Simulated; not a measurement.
Results of a calculation; reference values are marked as such.
Problem. Neutral moscovium, 115 electrons, occupied as [Rn] 5f14 6d10 7s2 7p3 (a chosen configuration; the ground configuration is not known). Level of theory: scalar-relativistic Kohn-Sham, PBE, spin-polarised, spherical densities, finite nucleus; open shells are filled with parallel spins first (spin-orbit coupling, left out, can overturn this in heavy ions); Fermi nuclear charge, rms radius 6.1 fm (estimated from 0.836 A^(1/3) + 0.57 fm); hard spherical wall at 15 bohr (a radial shooting solver on a logarithmic mesh with Libxc functionals). Some entries of the table are withheld. Estimate them.

orbital,occ.,eigenvalue (eV),<r> (bohr)
1s up,1,-206853.2,0.009300
1s down,1,-206853.2,0.009300
2s up,1,-42694.20,0.03910
2s down,1,-42694.20,0.03910
2p up,3,-31418.98,0.04012
2p down,3,-31418.96,0.04012
3s up,1,-11523.51,0.1025
3s down,1,-11523.50,0.1025
3p up,3,-8527.684,0.1131
3p down,3,-8527.672,0.1131
3d up,5,-6811.525,0.1048
3d down,5,-6811.515,0.1048
4s up,1,-3341.239,0.2186
4s down,1,-3341.223,0.2186
4p up,3,-2373.282,0.2478
4p down,3,-2373.266,0.2478
4d up,5,-1721.240,0.2562
4d down,5,-1721.223,0.2562
4f up,7,-1129.884,0.2425
4f down,7,-1129.868,0.2425
5s up,1,-893.9173,0.4293
5s down,1,-893.8873,0.4293
5p up,3,-569.6077,0.5004
5p down,3,-569.5806,0.5004
5d up,5,-329.5872,0.5623
5d down,5,-329.5521,0.5622
6s up,1,-176.2355,0.8616
6s down,1,-176.1547,0.8616
5f up,7,-111.7418,0.6557
5f down,7,-111.6928,0.6557
6p up,3,-85.6748,1.077
6p down,3,-85.6073,1.077
6d up,5,(1),1.478
6d down,5,(2),1.461
7s up,1,(3),2.071
7s down,1,(4),2.038
7p up,3,-4.7902,3.237
7p down,0,-3.0782,3.247
7d up,0,0.6961,7.614
6f up,0,(5),9.363

Solution. 
(1) 6d up eigenvalue (eV): -21.6674
(2) 6d down eigenvalue (eV): -21.3209
(3) 7s up eigenvalue (eV): -18.7575
(4) 7s down eigenvalue (eV): -17.6555
(5) 6f up eigenvalue (eV): 2.1302

The calculation behind this took 0.29 s of wall time on one thread (processor not recorded).
